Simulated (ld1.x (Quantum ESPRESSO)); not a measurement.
## Pseudopotential generation for Er (Z = 68): TM, PBE, scalar-relativistic.

The input file (ld1.x (Quantum ESPRESSO) 7.5):

```
&input
   title='Er', zed=68., rel=1, dft='PBE', iswitch=3,
   config='[Xe] 4f12 5d0 6s1 6p0',
   nld=4, rlderiv=3.00, eminld=-6.0, emaxld=5.0, deld=0.02
 /
 &inputp
   pseudotype=2, tm=.true., lloc=0,
   nlcc=.false.,
   file_pseudopw='Er.UPF', file_wfcaegen='ae.wfc', file_wfcncgen='nc.wfc', file_beta='beta', file_chi='chi'
 /
4
5P  2  1   6.00   0.00  2.05  2.05  0.0
5D  3  2   0.00   0.00  2.75  2.75  0.0
4F  4  3  12.00   0.00  0.90  0.90  0.0
5S  1  0   2.00   0.00  1.15  1.15  0.0
 &test
   configts(1)='4f12 5s2 5p6 5d0 6s1 6p0'
 /
```

Command:

```bash
ld1.x < Er.in > Er.out
```

The program printed (shortened: banner, matrices, multipoles, cross overlaps and the repeated all-electron block are left out):

```
[... start of the log left out ...]
     s(2P/2P) =  1.000000  <r> =   0.0767  <r2> =    0.0072  r(max) =   0.0596
     s(3S/3S) =  1.000000  <r> =   0.2253  <r2> =    0.0580  r(max) =   0.2081
     s(3P/3P) =  1.000000  <r> =   0.2245  <r2> =    0.0584  r(max) =   0.2030
     s(4S/4S) =  1.000000  <r> =   0.5081  <r2> =    0.2915  r(max) =   0.4750
     s(4P/4P) =  1.000000  <r> =   0.5391  <r2> =    0.3307  r(max) =   0.4931
     s(3D/3D) =  1.000000  <r> =   0.2038  <r2> =    0.0487  r(max) =   0.1662
     s(5S/5S) =  1.000000  <r> =   1.2530  <r2> =    1.7697  r(max) =   1.1113
     s(5P/5P) =  1.000000  <r> =   1.4933  <r2> =    2.5435  r(max) =   1.2751
     s(4D/4D) =  1.000000  <r> =   0.5838  <r2> =    0.3958  r(max) =   0.5120
     s(4F/4F) =  1.000000  <r> =   0.8269  <r2> =    0.9480  r(max) =   0.5120
     s(5D/5D) =  1.000000  <r> =   2.8009  <r2> =    9.5671  r(max) =   1.9748
     s(6S/6S) =  1.000000  <r> =   3.6284  <r2> =   14.8440  r(max) =   3.1361
     s(6P/6P) =  1.000000  <r> =   4.7553  <r2> =   25.4983  r(max) =   4.1288

     ------------------------ End of All-electron run ------------------------

     --------------------- Generating NC pseudopotential ---------------------

      Generating local pot.: lloc=0, matching radius rcloc =   1.1500

      Wfc   5P  rcut= 2.025  Using Troullier-Martins method

      Wfc   5D  rcut= 2.733  Using Troullier-Martins method

      Wfc   4F  rcut= 0.910  Using Troullier-Martins method

     ------------------- End of pseudopotential generation -------------------

     Computing logarithmic derivative in   3.00195

 %%%%%%%%%%%%%%%%%%%%%%%%%%%%%%%%%%%%%%%%%%%%%%%%%%%%%%%%%%%%%%%%%%%%%%%%%%%%%%
     Error in routine run_pseudo (1):
     Errors in PS-KS equation
 %%%%%%%%%%%%%%%%%%%%%%%%%%%%%%%%%%%%%%%%%%%%%%%%%%%%%%%%%%%%%%%%%%%%%%%%%%%%%%

     stopping ...
```

The run stopped because the pseudo-atom solver did not find the valence states with the expected number of nodes, which is the usual sign of a ghost state.

The run took about 0.69 s on one core of a shared server CPU.
